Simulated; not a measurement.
Species: the strontium ion Sr2+. Configuration: [Kr]. Method: scalar-relativistic Kohn-Sham, PBE, spin-polarised, spherical densities, finite nucleus; Fermi nuclear charge, rms radius 4.224 fm; computed with a radial shooting solver on a logarithmic mesh with Libxc functionals.

Normalised radial functions P(r) = r R(r), r in bohr:

```
   r/bohr * 3d (the largest magnitude, 1.42, reaches the edge; | marks zero)
 0.002032 *
  0.00271 *
 0.003615 *
 0.004783 *
 0.006379 *
 0.008508 *
  0.01135 *
  0.01514 *
  0.02019 *
  0.02692 |*
  0.03591 |*
  0.04751 |  *
  0.06337 |    *
  0.08452 |        *
   0.1127 |               *
   0.1504 |                         *
   0.2005 |                                     *
   0.2675 |                                                *
   0.3567 |                                                      *
    0.472 |                                                   *
   0.6296 |                                        *
   0.8397 |                         *
     1.12 |           *
    1.494 |   *
    1.992 |*
    2.657 *
    3.544 *
    4.689 *
    6.254 *
    8.342 *
    11.13 *
```

3d: eigenvalue -142.07 eV, 0 radial nodes, <r> = 0.498 bohr, 90 % of the charge inside 0.807 bohr.

Time and hardware: the calculation behind this took 0.2 s (wall time) on one thread (processor not recorded).
